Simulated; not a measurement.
Reaction (formal exchange of groups at a C–In bond): `F[CH](F)[InH2]` + disilane → `FC(F)[SiH2][SiH3]` + `[InH3]`

Program: an electronic-structure code. Geometries: PBE0-D4/def2-TZVP. ΔE: electronic, gas phase. CCSD(T)/CBS is the MP2 limit (def2-TZVPP, def2-QZVPP) plus CCSD(T) − MP2 in def2-TZVPP, frozen cores. DFT in def2-TZVPP. Elements past krypton have def2 core potentials. For In outer-core shells are correlated without core-valence functions, which leaves a few kJ/mol of doubt a bond. Each species was taken in one conformer, which may not be the lowest.

```csv
level,ΔE (kcal/mol)
ωB97X-V,-3.9
PBE,-2.1
MP2/def2-TZVPP,-2.9
SCS-MP2/def2-TZVPP,-2.9
CCSD(T)/def2-TZVPP,-3.1
HF/CBS(def2),-4.6
MP2/CBS(def2),-2.7
CCSD/CBS(def2),-3.0
```

Question: What does CCSD(T)/CBS give? (Best estimate.)

Answer: the program gave: -2.8 kcal/mol. The listed levels differ from it by -1.1, 0.7, -0.1, -0.1, -0.3, -1.8, 0.1, -0.2 kcal/mol.

Largest T1 diagnostic among the species: 0.014.

The D4 term adds −0.9 kcal/mol with B3LYP and −0.6 kcal/mol with PBE0; it sums over pairs of atoms, weighted by their polarisabilities, and B3LYP, whose exchange is more repulsive, gets the larger term. In def2-TZVPP, CCSD(T) changes the Hartree–Fock value by +1.6 kcal/mol (the triples alone add +0.2 kcal/mol) and MP2 changes it by +1.7 kcal/mol. From PBE to PBE0 (25 % exact exchange), in def2-TZVPP and without D4, ΔE moves by −1.1 kcal/mol.

B3LYP here is the variant with VWN-RPA as its local correlation; programs differ in this.

CCSD(T)/CBS has its own doubt, a few kJ/mol and more with outer-core shells, so smaller differences from it don't rank the levels.

Wall-clock times of runs on species here (4 to 11 atoms): PBE0-D4/def2-TZVPP single point (4 runs), 1.1 to 3.4 s each on 2 to 4 threads; MP2/def2-QZVPP single point (3 runs), 8.5 to 21 s each on 2 to 4 threads; PBE0-D4/def2-TZVP vibrational analysis (3 runs), 20 to 99 s each on 2 threads; CCSD(T)/def2-TZVPP single point (4 runs), 3.8 s to 2.9 min each on 2 to 4 threads. They ran on Arm Neoverse V1 or Arm Neoverse V2 (where recorded). Some hosts were shared, so the times are rough. The program was a development build.
